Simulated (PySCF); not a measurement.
Br4Ta (SMILES [Br][Ta]([Br])([Br])[Br]), doublet, geometry from GFN2-xTB (such geometries of metal compounds can be far from the true shape) (the multiplicity is a formal guess) (core potentials on Ta).

The PySCF input:
```python
from pyscf import gto, scf, dft

mol = gto.Mole()
mol.atom = '''
    Ta    0.000000   -0.000000   -0.000000
    Br    1.622216   -0.615705   -1.730306
    Br    0.206856    0.401895    2.408387
    Br   -0.513265    2.280187   -0.736168
    Br   -1.315807   -2.066377    0.058087
'''
mol.basis = 'def2-svp'
mol.ecp = {'Ta': 'def2-svp'}
mol.charge = 0
mol.spin = 1
mol.verbose = 4
mol.build()

mf = dft.UKS(mol)
mf.xc = 'pw91,pw91'
mf = mf.density_fit(auxbasis='def2-universal-jkfit')
mf.kernel()
```

Question: Estimate the total energy that DF-PW91/def2-SVP run with PySCF returns for this input.

Answer: -10353.266176 Ha

Question: What is the computed Mulliken (on the basis functions themselves) charges in atom order (DF-PW91/def2-SVP)?

Answer: Ta1 0.56, Br2 -0.14, Br3 -0.14, Br4 -0.14, Br5 -0.14

Question: What nuclear repulsion energy does DF-PW91/def2-SVP give?

Answer: 1376.3490 Eh

Question: What is the computed <S^2> (DF-PW91/def2-SVP)?

Answer: 0.754

Question: Give the number of basis functions at the level DF-PW91/def2-SVP.

Answer: 160

These values belong to the state on which the SCF converged, which isn't shown to be the lowest.
